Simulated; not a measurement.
Ra4+, 84 electrons, occupied as [Hg] 6p4. All-electron calculation, Dirac Kohn-Sham, PBE, spin-unpolarised, spherical densities, point nucleus; open shells are shared between the two j in proportion to 2j + 1. Program: a radial shooting solver on a logarithmic mesh with Libxc functionals.

Normalised radial functions P(r) = r R(r) (large component), r in bohr:

```
   r/bohr * 5p1/2, o 5d3/2 (the largest magnitude, 1.32, reaches the edge; | marks zero, & curves that meet)
0.0006591                             &
0.0008861                             &
 0.001191                             &
 0.001602                             o*
 0.002154                             o*
 0.002895                             o*
 0.003893                             o *
 0.005234                             o *
 0.007037                             o  *
 0.009461                             o   *
  0.01272                             o    *
   0.0171                             |o     *
  0.02299                             |o      *
  0.03067                             |  o    *
  0.04123                             |   o*
  0.05543                             *      o
  0.07452                       *     |        o
   0.1002                  *          |        o
   0.1347                     *       |    o
   0.1811                          o  |  *
   0.2435                  o          |              *
   0.3274                 o           |           *
   0.4402                       *   o |
   0.5918     *                       |             o
   0.7956  *                          |                       o
    1.061            *                |                     o
    1.427                       *     |            o
    1.918                            *|    o
    2.579                             *o
    3.467                             &
    4.662                             &
    6.267                             &
```

5p1/2: eigenvalue -225.60 eV, 3 radial nodes at r = 0.0565, 0.168, 0.405 bohr, <r> = 0.768 bohr, 90 % of the charge inside 1.10 bohr. 5d3/2: eigenvalue -109.26 eV, 2 radial nodes at r = 0.163, 0.454 bohr, <r> = 0.974 bohr, 90 % of the charge inside 1.43 bohr.

Timing: the run behind this needed 0.25 s on one thread (processor not recorded).
